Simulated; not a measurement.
`[OH][SnH]([Cl])[CH2]F` + H₂ → `[OH][SnH2][Cl]` + `CF` at 700 K and 1 bar (hydrogenolysis of the Sn–C bond).

Gas-phase electronic energies from the program, PBE0-D4/def2-TZVP geometries. CCSD(T)/CBS adds triple-zeta CCSD(T) − MP2 to the extrapolated MP2 energy (def2 sets, frozen cores). This one scheme is used for every species. Elements past krypton have def2 core potentials. For Sn outer-core shells are correlated without core-valence functions, which leaves a few kJ/mol of doubt a bond. Each species was taken in one conformer, which may not be the lowest.

```csv
species,CCSD(T)/CBS energy (Eh),H − E (kJ/mol),S (J/(mol·K))
`[OH][SnH]([Cl])[CH2]F`,-889.27370,212.6,510.8
H₂,-1.17544,46.8,155.3
`[OH][SnH2][Cl]`,-750.83217,128.8,401.3
`CF`,-139.63461,133.6,263.9
```

H − E and S are ideal-gas, rigid-rotor, harmonic terms from PBE0-D4/def2-TZVP, for one conformer and one mirror image of each species. For small species the MP2-based limit differs from directly extrapolated CCSD(T) by up to some mEh (0.8 for H₂); such offsets cancel only in part. 1 Eh = 2625.50 kJ/mol, R = 8.31446 J/(mol·K).

Problem. By hand: ΔE, ΔH, ΔS and ΔG.

Solution. ΔE = (-750.83217) + (-139.63461) − (-889.27370) − (-1.17544) = -0.01764 Eh = -46.3 kJ/mol. Δ(H − E) = 128.8 + 133.6 − 212.6 − 46.8 = 3.0, so ΔH = -43.3 kJ/mol. ΔS = 401.3 + 263.9 − 510.8 − 155.3 = -0.9 J/(mol·K). ΔG = -43.3 − 700 × (-0.9)/1000 = -42.7 kJ/mol.

Problem. By hand: the equilibrium constant, and the temperature at which ΔG would vanish if ΔH and ΔS stayed fixed.

Solution. log₁₀ K = −ΔG/(RT ln 10) = 3.2. ΔG = 0 at ΔH/ΔS = 48111 K, far beyond where these terms or the molecules hold.

The number of gas molecules stays the same, so ΔS is small and ΔH decides. A doubt of 5 kJ/mol in ΔE shifts log₁₀ K by 0.4 here. Other conformers and mirror images would add mixing entropy, several J/(mol·K) or more a flexible species. Modes under 60 cm⁻¹, often nearly free rotors, make the harmonic entropy too high. These are equilibria of isolated gas molecules and say nothing of rates. Largest T1 diagnostic: 0.013 (customary marks: 0.02 for closed shells, 0.045 for open ones).

Wall times of runs on species here (2 to 9 atoms): PBE0-D4/def2-TZVP relaxation (4 runs), 0.15 to 95 s each; PBE0-D4/def2-TZVP vibrational analysis (4 runs), 0.15 s to 2.4 min each. They ran on 2 to 4 threads of Arm Neoverse V2 (where recorded). Some hosts were shared with other jobs. The program was a development build.
